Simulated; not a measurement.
`O=COC(F)(F)F` and `C=C(F)C(F)(F)F` differ in one atom or group.

PBE0-D4/def2-TZVP geometries, multiplicity 1. Each molecule was computed in one conformer, which needn't be the lowest.

```
                                                                                  property  `O=COC(F)(F)F`
ideal-gas entropy at 298 K and 1 bar (rigid rotor, harmonic PBE0-D4/def2-TZVP) / J/(mol·K)             330
                                                       HOMO energy (B3LYP/def2-TZVPP) / eV           -9.05
                                                     HOMO energy (ωB97M-V/def2-TZVPP) / eV          -11.74
                                                       LUMO energy (B3LYP/def2-TZVPP) / eV           -1.32
                                                        LUMO energy (PBE0/def2-TZVPP) / eV           -1.00
                                                      HOMO–LUMO gap (PBE0/def2-TZVPP) / eV            8.30
```

Q: Give the same properties after the change, and the shifts. (Best estimate.)

A: Computed: 
```
                                                                                  property  `C=C(F)C(F)(F)F`  shift
ideal-gas entropy at 298 K and 1 bar (rigid rotor, harmonic PBE0-D4/def2-TZVP) / J/(mol·K)               335      5
                                                       HOMO energy (B3LYP/def2-TZVPP) / eV             -8.33   0.72
                                                     HOMO energy (ωB97M-V/def2-TZVPP) / eV            -10.85   0.89
                                                       LUMO energy (B3LYP/def2-TZVPP) / eV             -0.99   0.33
                                                        LUMO energy (PBE0/def2-TZVPP) / eV             -0.72   0.28
                                                      HOMO–LUMO gap (PBE0/def2-TZVPP) / eV              7.83  -0.47
```

With PBE0 the HOMO rises by 0.74 eV and the LUMO rises by 0.28 eV, so the gap narrows by about 0.46 eV. PBE moves the HOMO by 0.32 eV and ωB97M-V by 0.89 eV. The zero-point energy changes by 28.2 kJ/mol with +3 modes.

B3LYP here is the variant with VWN-RPA as its local correlation; programs differ in this.

Positive LUMOs are unbound, so they and the gaps depend on the basis.

Wall times of runs on species here (8 to 9 atoms): PBE0-D4/def2-TZVPP single point (2 runs), 1.1 to 2.5 s each; B97M-V/def2-TZVPP single point (2 runs), 2.7 to 6 s each; wB97M-V/def2-TZVPP single point (2 runs), 3.4 to 8 s each; PBE0-D4/def2-TZVP relaxation (2 runs), 12 to 22 s each; PBE0-D4/def2-TZVP vibrational analysis (2 runs), 56 s to 1.9 min each. They ran on 4 threads of AMD EPYC 9R45 (where recorded). Some hosts were shared, and the program was a development build.
